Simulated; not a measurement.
Reaction (redistribution): `CC1=CC(C)=[O+][Zn-]([Cl])[O]1` + `[OH][Sn][Cl]` → `[Cl][Zn][Cl]` + `CC1=CC(C)=[O+][Sn-]([OH])[O]1`

Gas-phase electronic energies from the program, PBE0-D4/def2-TZVP geometries. CBS: MP2 limit from def2 TZ/QZ plus the TZ coupled-cluster correction, frozen cores. Elements past krypton have def2 core potentials. For Sn outer-core shells are correlated without core-valence functions, which leaves a few kJ/mol of doubt a bond. Scalar relativity is left out up to krypton. One conformer a species, not always the lowest.

| species | SCS-MP2/def2-QZVPP energy (Eh) |
| --- | --- |
| `CC1=CC(C)=[O+][Zn-]([Cl])[O]1` | -2582.81770 |
| `[OH][Sn][Cl]` | -749.37394 |
| `[Cl][Zn][Cl]` | -2697.90209 |
| `CC1=CC(C)=[O+][Sn-]([OH])[O]1` | -634.29221 |

Q: Work out ΔE.

A: ΔE = (-2697.90209) + (-634.29221) − (-2582.81770) − (-749.37394) = -0.00266 Eh = -7.0 kJ/mol. CCSD(T)/CBS gives -7.1 kJ/mol.

Largest T1 diagnostic among the species: 0.017.

The D4 term adds −6.1 kJ/mol with B3LYP and −3.6 kJ/mol with PBE0; it sums over pairs of atoms, weighted by their polarisabilities, and B3LYP, whose exchange is more repulsive, gets the larger term. Leaving LDA and LC-ωPBE aside and taking each functional with its dispersion term where it has one, the values, not all of them listed here, spread over 7.6 kJ/mol, from ωB97M-V to r2SCAN0-D4.

B3LYP here is the variant with VWN-RPA as its local correlation; programs differ in this.

Wall-clock times of runs on species here (4 to 17 atoms): MP2/def2-QZVPP single point, 10 s on one NVIDIA H100 GPU, with 4 threads; CCSD(T)/def2-QZVPP single point, 78 s on 4 threads. They ran on AMD EPYC 7R13 or Arm Neoverse V2. The hosts and some GPUs were shared, so the times are rough. The program was a development build.
